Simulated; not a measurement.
System: Ag$_{2}$, charge 0, multiplicity 1. SMILES: [Ag][Ag]
Structure (B3LYP-D3(BJ)/def2-TZVP minimum search):
```
Ag
Ag 1 2.5966
```
Charge 0, spin multiplicity 1.

Wanted: vertical electron affinity to the doublet, in eV. Set-up: no spin-orbit coupling; def2 sets with scalar-relativistic core potentials past Kr; STO-3G and 3-21G all-electron and non-relativistic; each state is the SCF solution reached for its charge and spin; UHF or UKS for open shells. Ab initio and DFT rows: single points at B3LYP-D3(BJ) geometries.

| species | coefficient | E at B3LYP/STO-3G, Eh | E at B3LYP/def2-TZVPD, Eh |
|---|---|---|---|
| charge -1, doublet | -1 | -10296.87636 | -294.15014 |
| charge 0, singlet | +1 | -10296.90313 | -294.11438 |

 1 Eh = 27.2114 eV.

Q: Work the quantity out at each level.

A: 
- B3LYP/STO-3G: the sum of coefficient times E is -0.02677 Eh, or -0.728 eV. Result: -0.73 eV. The anion's solution here is strongly spin-contaminated (⟨S²⟩ = 1.04, well above a pure doublet's value), so this figure doesn't describe a clean doublet.
- B3LYP/def2-TZVPD: the sum of coefficient times E is 0.03576 Eh, or 0.973 eV. Result: 0.97 eV.
